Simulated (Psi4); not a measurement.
Input for Psi4:
```
memory 2 GB

molecule {
1 2
C     1.21345303    0.27761551    0.17430656
N     0.03751869   -0.26276197   -0.35002414
C    -1.24784022   -0.03678500    0.14650277
H     1.92869828   -0.51779860    0.43796710
H     1.01682614    0.90235343    1.04484140
H     1.75201387    0.86309442   -0.58857406
H     0.12435315   -0.87090672   -1.16013127
H    -1.73453079   -0.98553706    0.42546873
H    -1.90726403    0.36768397   -0.63793418
H    -1.23640431    0.63546126    1.00367526
}

set {
  basis cc-pvdz
  reference uks
}

energy('revpbe')
print_variables()
```

Q: What does this run give for the number of basis functions, nuclear repulsion energy, <S^2>?

A: 
The number of basis functions comes out as 77, the nuclear repulsion energy is 85.1326 Eh and the <S^2> comes out as 0.753.

These values belong to the state on which the SCF converged, which isn't shown to be the lowest.
